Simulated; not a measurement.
Md V, configuration [Hg] 5f11 6p5 6d1 (not the ground configuration). Calculated with a radial shooting solver on a logarithmic mesh with Libxc functionals: scalar-relativistic Kohn-Sham, PBE, spin-polarised, spherical densities, point nucleus; open shells are filled with parallel spins first (spin-orbit coupling, left out, can overturn this in heavy ions).

Radial electron density D(r) = 4 pi r^2 rho(r):

```
   r/bohr * D(r) (the largest magnitude, 203, reaches the edge; | marks zero)
 0.001057 |          *
  0.00123 |            *
 0.001432 |              *
 0.001667 |                 *
 0.001941 |                   *
 0.002259 |                      *
 0.002609 |                         *
 0.003038 |                             *
 0.003536 |                                *
 0.004117 |                                   *
 0.004793 |                                     *
  0.00558 |                                       *
 0.006496 |                                        *
 0.007502 |                                        *
 0.008733 |                                       *
  0.01017 |                                     *
  0.01184 |                                    *
  0.01378 |                                  *
  0.01604 |                                   *
  0.01867 |                                     *
  0.02157 |                                        *
  0.02511 |                                             *
  0.02923 |                                                   *
  0.03403 |                                                      *
  0.03961 |                                                      *
  0.04611 |                                                   *
  0.05368 |                                              *
    0.062 |                                           *
  0.07218 |                                            *
  0.08403 |                                                *
  0.09782 |                                                     *
   0.1139 |                                                    *
   0.1326 |                                              *
   0.1543 |                                      *
   0.1782 |                                  *
   0.2075 |                                    *
   0.2416 |                                        *
   0.2812 |                                      *
   0.3274 |                              *
   0.3811 |                    *
   0.4437 |               *
   0.5124 |              *
   0.5965 |             *
   0.6945 |            *
   0.8085 |         *
   0.9412 |       *
    1.096 |     *
    1.276 |   *
    1.473 |  *
    1.715 | *
    1.996 |*
    2.324 *
    2.706 *
     3.15 *
    3.667 *
    4.235 *
     4.93 *
    5.739 *
```

D(r) has 5 maxima, at r = 0.00692, 0.0369, 0.104, 0.251, 0.560 bohr, and minima at 0.0148, 0.0650, 0.181, 0.517 bohr, inside which lie 1.81, 10.70, 30.23, 63.71 electrons.

Timing: the calculation behind this needed 0.31 s (wall time) on one thread (processor not recorded).
